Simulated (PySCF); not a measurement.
The PySCF input:
```python
from pyscf import gto, scf, mp

mol = gto.M(
    atom='''
O    -0.00000000   -0.00000000   -1.11938575
C     0.00000000    0.00000000    0.04267568
N     0.00000000    0.00000000    1.24271884
''',
    basis='sto-3g',
    charge=2,
    spin=1,
    verbose=4,
)

mf = scf.UHF(mol)
mf.kernel()

pt = mp.MP2(mf)
pt.kernel()
print('E(MP2) = %.10f' % pt.e_tot)
mf.analyze()
```

**Question.** What nuclear repulsion energy does MP2/STO-3G in PySCF give?

**Answer.** 52.9242 Eh

**Question.** What is the computed MP2 correlation energy (MP2/STO-3G)?

**Answer.** -0.1735 Eh

**Question.** What number of basis functions does MP2/STO-3G give?

**Answer.** 15

The correlation energy belongs to the UHF doublet on which the SCF converged, which is spin-contaminated (⟨S²⟩ = 0.956) and isn't shown to be the lowest state. The nuclear repulsion energy follows from the geometry alone, and the number of basis functions from the atoms and the basis set.
